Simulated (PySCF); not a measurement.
H3HfO3, charge +1, triplet, at the geometry of the source list (the multiplicity is a formal guess) (core potentials on Hf); DF-HF/def2-TZVP run with PySCF.

PySCF was given this input:
```python
from pyscf import gto, scf

mol = gto.Mole()
mol.atom = '''
    Hf    0.06950000   -0.09380000    0.10170000
    O     1.58570000   -0.12080000   -0.95190000
    H     2.48530000   -0.43640000   -1.10610000
    O    -0.39430000   -0.92940000    1.68410000
    H    -1.19450000   -0.91180000    2.22730000
    O    -1.28610000    0.98250000   -0.57020000
    H    -1.26560000    1.50980000   -1.38500000
'''
mol.basis = 'def2-tzvp'
mol.ecp = {'Hf': 'def2-tzvp'}
mol.charge = 1
mol.spin = 2
mol.verbose = 4
mol.build()

mf = scf.UHF(mol)
mf = mf.density_fit(auxbasis='def2-universal-jkfit')
mf.kernel()
```

It wrote (shortened):

```
PySCF version 2.14.0

[INPUT] verbose = 4
[INPUT] num. atoms = 7
[INPUT] num. electrons = 38
[INPUT] charge = 1
[INPUT] spin (= nelec alpha-beta = 2S) = 2
[INPUT] symmetry False subgroup None
[INPUT] Mole.unit = angstrom
[INPUT] Symbol           X                Y                Z      unit          X                Y                Z       unit  Magmom
[INPUT]  1 Hf     0.069500000000  -0.093800000000   0.101700000000 AA    0.131335965657  -0.177256310484   0.192185146868 Bohr   0.0
[INPUT]  2 O      1.585700000000  -0.120800000000  -0.951900000000 AA    2.996538715723  -0.228278915847  -1.798830297973 Bohr   0.0
[INPUT]  3 H      2.485300000000  -0.436400000000  -1.106100000000 AA    4.696536337382  -0.824676480760  -2.090226066381 Bohr   0.0
[INPUT]  4 O     -0.394300000000  -0.929400000000   1.684100000000 AA   -0.745119010916  -1.756311460171   3.182487766380 Bohr   0.0
[INPUT]  5 H     -1.194500000000  -0.911800000000   2.227300000000 AA   -2.257277855793  -1.723052280378   4.208986997244 Bohr   0.0
[INPUT]  6 O     -1.286100000000   0.982500000000  -0.570200000000 AA   -2.430376768803   1.856655917385  -1.077521836227 Bohr   0.0
[INPUT]  7 H     -1.265600000000   1.509800000000  -1.385000000000 AA   -2.391637383250   2.853108502868  -2.617270682523 Bohr   0.0

nuclear repulsion = 141.605369595097
number of shells = 59
number of NR pGTOs = 224
number of NR cGTOs = 151
basis = def2-tzvp
ecp = {'Hf': 'def2-tzvp'}

******** <class 'pyscf.df.df_jk.DFUHF'> ********
method = DFUHF
initial guess = minao
damping factor = 0
level_shift factor = 0
DIIS = <class 'pyscf.scf.diis.CDIIS'>
diis_start_cycle = 1
diis_space = 8
diis_damp = 0
SCF conv_tol = 1e-09
SCF conv_tol_grad = None
SCF max_cycles = 50
direct_scf = False
number electrons alpha = 20  beta = 18
Set gradient conv threshold to 3.16228e-05
******** <class 'pyscf.df.df.DF'> ********
auxbasis = def2-universal-jkfit
init E= -254.436626912471

cycle= 1 E= -273.496092496012  delta_E= -19.1  |g|= 0.719  |ddm|= 5.37
cycle= 2 E= -273.596246801109  delta_E= -0.1  |g|= 0.356  |ddm|= 0.511
cycle= 3 E= -273.654359688497  delta_E= -0.0581  |g|= 0.167  |ddm|= 0.262
cycle= 4 E= -273.674466061267  delta_E= -0.0201  |g|= 0.0598  |ddm|= 0.141
cycle= 5 E= -273.683899649781  delta_E= -0.00943  |g|= 0.0301  |ddm|= 0.134
cycle= 6 E= -273.686462246748  delta_E= -0.00256  |g|= 0.015  |ddm|= 0.0923
cycle= 7 E= -273.686637411466  delta_E= -0.000175  |g|= 0.0126  |ddm|= 0.0191
cycle= 8 E= -273.686794199815  delta_E= -0.000157  |g|= 0.00474  |ddm|= 0.0181
cycle= 9 E= -273.686828467396  delta_E= -3.43e-05  |g|= 0.00239  |ddm|= 0.0106
cycle= 10 E= -273.686840998686  delta_E= -1.25e-05  |g|= 0.00123  |ddm|= 0.00439
cycle= 11 E= -273.686846068413  delta_E= -5.07e-06  |g|= 0.000599  |ddm|= 0.00334
cycle= 12 E= -273.686847173534  delta_E= -1.11e-06  |g|= 0.000315  |ddm|= 0.00134
cycle= 13 E= -273.686847457542  delta_E= -2.84e-07  |g|= 0.000178  |ddm|= 0.000623
cycle= 14 E= -273.686847531327  delta_E= -7.38e-08  |g|= 0.000117  |ddm|= 0.000278
cycle= 15 E= -273.686847575048  delta_E= -4.37e-08  |g|= 6.74e-05  |ddm|= 0.000282
cycle= 16 E= -273.686847595426  delta_E= -2.04e-08  |g|= 5.12e-05  |ddm|= 0.00018
cycle= 17 E= -273.686847604861  delta_E= -9.44e-09  |g|= 4.96e-05  |ddm|= 7.79e-05
cycle= 18 E= -273.686847612078  delta_E= -7.22e-09  |g|= 4.93e-05  |ddm|= 5.88e-05
cycle= 19 E= -273.686847621497  delta_E= -9.42e-09  |g|= 4.91e-05  |ddm|= 7.62e-05
cycle= 20 E= -273.686847627887  delta_E= -6.39e-09  |g|= 4.91e-05  |ddm|= 5.13e-05
cycle= 21 E= -273.68684762386  delta_E= 4.03e-09  |g|= 4.91e-05  |ddm|= 3.22e-05
cycle= 22 E= -273.68684755929  delta_E= 6.46e-08  |g|= 4.89e-05  |ddm|= 0.000517
cycle= 23 E= -273.686847309017  delta_E= 2.5e-07  |g|= 4.8e-05  |ddm|= 0.00203
cycle= 24 E= -273.686846890969  delta_E= 4.18e-07  |g|= 4.78e-05  |ddm|= 0.00351
cycle= 25 E= -273.686846879354  delta_E= 1.16e-08  |g|= 4.74e-05  |ddm|= 0.0001
cycle= 26 E= -273.686845235159  delta_E= 1.64e-06  |g|= 0.000154  |ddm|= 0.0155
cycle= 27 E= -273.686844963295  delta_E= 2.72e-07  |g|= 0.000233  |ddm|= 0.00278
cycle= 28 E= -273.686844233455  delta_E= 7.3e-07  |g|= 0.000372  |ddm|= 0.00817
cycle= 29 E= -273.686844217331  delta_E= 1.61e-08  |g|= 0.000429  |ddm|= 0.000102
cycle= 30 E= -273.686843874419  delta_E= 3.43e-07  |g|= 0.000466  |ddm|= 0.00435
cycle= 31 E= -273.686843568921  delta_E= 3.05e-07  |g|= 0.000528  |ddm|= 0.00397
cycle= 32 E= -273.68684442255  delta_E= -8.54e-07  |g|= 0.000248  |ddm|= 0.0101
cycle= 33 E= -273.686844029035  delta_E= 3.94e-07  |g|= 0.000262  |ddm|= 0.00505
cycle= 34 E= -273.686844793384  delta_E= -7.64e-07  |g|= 4.75e-05  |ddm|= 0.00911
cycle= 35 E= -273.686844847872  delta_E= -5.45e-08  |g|= 4.85e-05  |ddm|= 0.000625
cycle= 36 E= -273.686844894242  delta_E= -4.64e-08  |g|= 4.25e-05  |ddm|= 0.000523
cycle= 37 E= -273.686844877934  delta_E= 1.63e-08  |g|= 4.68e-05  |ddm|= 0.000183
cycle= 38 E= -273.68684488535  delta_E= -7.42e-09  |g|= 4.91e-05  |ddm|= 8.49e-05
cycle= 39 E= -273.686844852243  delta_E= 3.31e-08  |g|= 4.81e-05  |ddm|= 0.000376
cycle= 40 E= -273.68684470658  delta_E= 1.46e-07  |g|= 4.43e-05  |ddm|= 0.00168
cycle= 41 E= -273.686844700657  delta_E= 5.92e-09  |g|= 4.38e-05  |ddm|= 6.96e-05
cycle= 42 E= -273.686844091893  delta_E= 6.09e-07  |g|= 4.58e-05  |ddm|= 0.00763
cycle= 43 E= -273.686842312338  delta_E= 1.78e-06  |g|= 0.0006  |ddm|= 0.0313
cycle= 44 E= -273.686842347007  delta_E= -3.47e-08  |g|= 0.000611  |ddm|= 0.0014
cycle= 45 E= -273.686842156165  delta_E= 1.91e-07  |g|= 0.0008  |ddm|= 0.00209
cycle= 46 E= -273.686842154568  delta_E= 1.6e-09  |g|= 0.000802  |ddm|= 6.22e-06
cycle= 47 E= -273.686842153931  delta_E= 6.36e-10  |g|= 0.000793  |ddm|= 0.000292
cycle= 48 E= -273.686842176042  delta_E= -2.21e-08  |g|= 0.000791  |ddm|= 0.000777
cycle= 49 E= -273.68684242027  delta_E= -2.44e-07  |g|= 0.00059  |ddm|= 0.00355
cycle= 50 E= -273.68684256357  delta_E= -1.43e-07  |g|= 5.57e-05  |ddm|= 0.000892
SCF not converged.
SCF energy = -273.68684256357 after 50 cycles  <S^2> = 2.010279  2S+1 = 3.0068449
```

Convergence was not reached.
